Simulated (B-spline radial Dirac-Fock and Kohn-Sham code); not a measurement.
X-ray emission lines of Ds¹³⁺

System: darmstadtium as Ds¹³⁺ in the configuration 1s2 2s2 2p6 3s2 3p6 3d10 4s2 4p6 4d10 4f14 5s2 5p6 5d10 5f11 6s2 6p6 (tabulated as the ground configuration, which this calculation does not bear out).

These are calculated numbers from a B-spline atomic structure program; the model is relaxed Dirac-Fock hole states (ΔSCF) with Breit and QED corrections and a finite nucleus. A line energy is the difference of two single-hole energies; the list is a selection of electric-dipole transitions between resolved j subshells. Correlation and solid-state effects are left out.

```tsv
line	energy (eV)	wavelength (Å)
K-P3	181680.7	0.068243
K-P2	181631.4	0.068261
K-O3	181258.6	0.068402
K-O2	181070.9	0.068473
K-N3	179761.3	0.068972
K-N2	179094.3	0.069228
K-M3	174630.4	0.070998
K-M2	172290.1	0.071962
K-L3	155593.1	0.079685
K-L2	145938.4	0.084957
L1-P3	36817.5	0.33675
L1-P2	36768.1	0.33721
```
